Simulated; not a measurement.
The same group exchange along the group B, Al, Ga, In.

Program: an electronic-structure code. Geometries: PBE0-D4/def2-TZVP. ΔE: electronic, gas phase. CBS: MP2 limit from def2 TZ/QZ plus the TZ coupled-cluster correction, frozen cores. This one scheme is used for every species. def2 core potentials past Kr. For Ga, I, In outer-core shells are correlated without core-valence functions, which leaves a few kJ/mol of doubt a bond. Scalar relativity is left out up to krypton. One conformer a species, not always the lowest.

Q: Order these by ΔE at CCSD(T)/CBS, lowest first. (Best estimate.)
A. `FB(F)I` + ethylene → `C=CB(F)F` + HI
B. `[F][Ga]([F])[I]` + ethylene → `C=[CH][Ga]([F])[F]` + HI
C. `[F][In]([F])[I]` + ethylene → `C=[CH][In]([F])[F]` + HI

A: A (+5.5 kcal/mol), B (+25.9 kcal/mol), C (+33.0 kcal/mol).

Largest T1 diagnostic: 0.016, for `C=[CH][In]([F])[F]`.

Wall times of runs on species here: PBE0-D4/def2-TZVP vibrational analysis (8 runs), 3.6 s to 2.7 min each. They ran on 2 to 4 threads of various AMD EPYC, Arm Neoverse and Intel Xeon processors (where recorded). Some shared hosts; development build.
